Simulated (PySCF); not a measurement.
## Heavy-atom effects in Au(NCMe)(SH) (SMILES CC#[N]->[Au][SH])

Cartesian coordinates in Å; atom numbers follow the order of the lines, from 1:
```xyz
9

Au    0.122    0.038   -2.238
N     0.145    0.040   -0.213
C     0.148    0.045    0.940
C     0.153    0.050    2.387
H     1.064    0.546    2.754
H     0.130   -0.981    2.768
H    -0.725    0.593    2.765
S     0.164    0.066   -4.506
H    -1.068   -0.466   -4.683
```

Method: GIAO shieldings at PBE0/pcSseg-1 (x2c-TZVPall-2c with s functions decontracted on Au), isolated molecule, finite nuclei, structure from PBE0-D3(BJ)/def2-SVP; PySCF 2.14.0.

Equivalent atoms are averaged.

Isotropic shieldings, spin-free X2C:
| atoms | σ (ppm) |
| --- | --- |
| Au1 | 6799 |
| N2 | 41.0 |
| C3 | 72.8 |
| C4 | 182.8 |
| H5/H6/H7 | 29.08 |
| H9 | 31.41 |

(1) Give the shieldings of the two-component calculation and the changes.

(2) How much does spin–orbit coupling lower the total energy, and what happens to the HOMO–LUMO gap?

## Answers

(1) 
```tsv
atoms	place against the nearest atom past Zn	spin change	σ, full (ppm)
Au1	itself	+4753	11552
N2	bonded	-25.1	16.0
C3	2 bonds away	-3.7	69.1
C4	3 bonds away	-0.4	182.4
H5/H6/H7	4 bonds away	+0.33	29.41
H9	2 bonds away	+0.73	32.15
```

Spin change: spin–orbit X2C less spin-free X2C; at a heavy nucleus it also holds the spin-dependent field terms, which shield all compounds of the element alike (a few ppm at F already). Among H and C the largest spin change is at C3 (2 bonds away): deshielded by 3.7 ppm, so its chemical shift rises against a spin-free estimate.

(2) With screened-nuclear spin–orbit coupling the energy falls by 512.4 eV, nearly all of it in the cores of the heavy atoms; the gap goes from 4.83 to 4.79 eV.

Of two timed runs behind this (inputs of 9 atoms), the shorter needed 41 s of wall time and the longer 2.8 min, on one thread of Intel Xeon 6975P-C. The hosts were shared with other jobs.
